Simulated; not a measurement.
One change: `OB(O)[SiH3]` becomes `OB(O)CF`.

PBE0-D4/def2-TZVP geometries, multiplicity 1. Each molecule was computed in one conformer, which needn't be the lowest.

```csv
property,`OB(O)[SiH3]`
HOMO energy (PBE0/def2-TZVPP) / eV,-8.38
LUMO energy (ωB97M-V/def2-TZVPP) / eV,1.57
HOMO energy (PBE/def2-TZVPP) / eV,-7.13
HOMO–LUMO gap (B3LYP/def2-TZVPP) / eV,7.92
LUMO energy (PBE0/def2-TZVPP) / eV,-0.06
size of the dipole moment (B3LYP/def2-TZVPP) / D,3.28
```

(1) What does the change do to each property? (An estimate is asked.)

Results:

(1) The program gave:
```tsv
property	`OB(O)CF`	shift
HOMO energy (PBE0/def2-TZVPP) / eV	-8.84	-0.46
LUMO energy (ωB97M-V/def2-TZVPP) / eV	1.51	-0.06
HOMO energy (PBE/def2-TZVPP) / eV	-7.10	0.03
HOMO–LUMO gap (B3LYP/def2-TZVPP) / eV	8.33	0.41
LUMO energy (PBE0/def2-TZVPP) / eV	0.14	0.20
size of the dipole moment (B3LYP/def2-TZVPP) / D	3.71	0.43
```

With PBE0 the HOMO falls by 0.46 eV and the LUMO rises by 0.20 eV, so the gap widens by about 0.66 eV. PBE moves the HOMO by 0.03 eV and ωB97M-V by -0.70 eV. Dipoles are sizes alone; their direction can turn.

B3LYP here is the variant with VWN-RPA as its local correlation; programs differ in this.

Positive LUMOs are unbound, so they and the gaps depend on the basis.

Wall times of runs on species here (9 atoms): PBE0-D4/def2-TZVPP single point (2 runs), 3.2 to 3.3 s each; B97M-V/def2-TZVPP single point (2 runs), 10 to 12 s each; PBE0-D4/def2-TZVP relaxation (2 runs), 21 to 29 s each; PBE0-D4/def2-TZVP vibrational analysis (2 runs), 1.8 to 2.3 min each. They ran on 2 threads of Arm Neoverse V1 or Arm Neoverse V2. The hosts were shared with other jobs. The program was a development build.
